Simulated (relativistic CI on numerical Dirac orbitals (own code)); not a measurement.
Calculated at this level of theory: Dirac-Coulomb-Breit CI, separate exchange-only KLI orbitals for each configuration, a model potential for QED, unscaled Slater integrals (own radial code, finite nucleus).

Configuration list (outside the closed core [Ar] 3d10): 4s²4p⁶, 4s²4p⁵4d, 4s²4p⁵4f, 4s4p⁶4d, 4s4p⁶4f, 4s²4p⁵5s, 4p⁶4d4f, 4s²4p⁵5p, 4s²4p⁵5d, 4s4p⁶5s, 4s²4p⁵5f, 4s²4p⁵5g, 4s4p⁶5p, 4p⁶4f5s, 4s4p⁶5d, 4s²4p⁵6s, 4s4p⁶5f, 4s²4p⁵6p, 4s4p⁶5g, 4s²4p⁵6d, 4s²4p⁵6f, 4p⁶4d², 4p⁵4d³, 4p⁵4d²4f, 4p⁵4d²5s, 4p⁵4d²5p, 4p⁶4f², 4p⁵4d4f², 4p⁵4f³, 4p⁵4f²5s, 4p⁵4f²5p, 4p⁶4d5s, 4p⁵4d4f5s, 4p⁵4d5s², 4p⁵4d5s5p. Double excitations out of closed p, d and f shells are left out; levels of such configurations are missing from the list, as are those of other unlisted configurations, and high levels can miss mixing partners. These lack a partner that the ground configuration has and come out too high: 4s²4p⁵5d, 4s²4p⁵5f, 4s²4p⁵5g, 4s²4p⁵6s, 4s²4p⁵6p.

At this charge energies of transitions that change n are usually good to better than 1 %, and those within a shell (Δn = 0) to a few per cent.

Outline of the computed level scheme of Sg LXXI. Lowest level of each configuration: 4s²4p⁶ ¹S0 at 0.00 eV; 4s²4p⁵4d ³P°0 at 267.95 eV; 4s²4p⁵4f ³D1 at 722.66 eV; 4s4p⁶4d ³D1 at 1170.63 eV; 4s4p⁶4f ³F°2 at 1622.70 eV; 4s²4p⁵5s ³P°2 at 1726.22 eV; 4s²4p⁵5p ³P1 at 1825.31 eV; 4s²4p⁵5d ³P°0 at 2268.70 eV.

Some strong electric-dipole decays among the lowest 45 levels: 4s²4p⁵5s ¹P°1 → 4s²4p⁶ ¹S0 (3.9e+13 s⁻¹); 4s²4p⁵4d ³D°1 → 4s²4p⁶ ¹S0 (2.8e+13 s⁻¹); 4s²4p⁵5p ³D2 → 4s²4p⁵4d ³F°3 (2.2e+13 s⁻¹); 4s4p⁶4d ³D2 → 4s²4p⁵4d ³F°3 (2.0e+13 s⁻¹); 4s4p⁶4f ³F°3 → 4s²4p⁵4f ³G4 (1.8e+13 s⁻¹); 4s4p⁶4f ³F°4 → 4s²4p⁵4f ³G5 (1.8e+13 s⁻¹); 4s4p⁶4d ³D3 → 4s²4p⁵4d ³F°4 (1.8e+13 s⁻¹); 4s²4p⁵5p ³D3 → 4s²4p⁵4d ³F°4 (1.4e+13 s⁻¹).

LS names give the leading component of a level, which can be under half, so a name can repeat, a term be missing and a line seem to break the LS rules.

The calculation behind this took 4.6 s (wall time) on one thread of Arm Neoverse V1. The host was shared with other jobs.
